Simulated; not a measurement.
Reaction (cleavage of the Si–Al bond): `[CH3][AlH][SiH2][GaH2]` + `N[SiH3]` → `[SiH3]N[SiH2][GaH2]` + `[CH3][AlH2]`

Computed with an electronic-structure code on PBE0-D4/def2-TZVP structures; ΔE is electronic, products minus reactants. CCSD(T)/CBS is the MP2 limit (def2-TZVPP, def2-QZVPP) plus CCSD(T) − MP2 in def2-TZVPP, frozen cores. This one scheme is used for every species. Functionals use def2-TZVPP. For Ga outer-core shells are correlated without core-valence functions, which leaves a few kJ/mol of doubt a bond. Scalar relativity is left out up to krypton. One conformer a species, not always the lowest.

| level | ΔE (kJ/mol) |
| --- | --- |
| PBE0-D4 | -24.2 |
| BHLYP-D4 | -42.9 |
| PBE-QIDH | -32.5 |
| PBE0 | -18.8 |
| MP2/def2-SVP | -34.9 |
| HF/def2-TZVPP | -35.2 |
| SCS-MP2/def2-TZVPP | -43.6 |
| CCSD(T)/def2-TZVPP | -35.4 |

What does CCSD(T)/CBS give? (Estimate.)

The program gave: -37.0 kJ/mol. The listed levels differ from it by 12.8, -5.9, 4.5, 18.2, 2.1, 1.8, -6.6, 1.6 kJ/mol.

Largest T1 diagnostic among the species: 0.013.

From BLYP to BHLYP (50 % exact exchange), in def2-TZVPP and without D4, ΔE moves by −15.7 kJ/mol. The D4 term adds −10.8 kJ/mol with B3LYP and −5.4 kJ/mol with PBE0; it sums over pairs of atoms, weighted by their polarisabilities, and B3LYP, whose exchange is more repulsive, gets the larger term. At CCSD(T), def2-SVP lies +8.3 kJ/mol from the extrapolated value and def2-TZVPP +1.6 kJ/mol.

CCSD(T)/CBS has its own doubt, a few kJ/mol and more with outer-core shells, so smaller differences from it don't rank the levels.

B3LYP here is the variant with VWN-RPA as its local correlation; programs differ in this.

Wall-clock times of runs on species here (7 to 12 atoms): PBE0-D4/def2-TZVPP single point (4 runs), 0.6 to 5.5 s each; CCSD(T)/def2-SVP single point (4 runs), 0.3 to 9.5 s each; CCSD(T)/def2-TZVPP single point (4 runs), 3.6 s to 5.1 min each; CCSD(T)/def2-QZVPP single point (2 runs), 49 s to 6.2 min each. They ran on 2 to 4 threads of Arm Neoverse V1 or Arm Neoverse V2 (where recorded). Some hosts were shared, so the times are rough. The program was a development build.
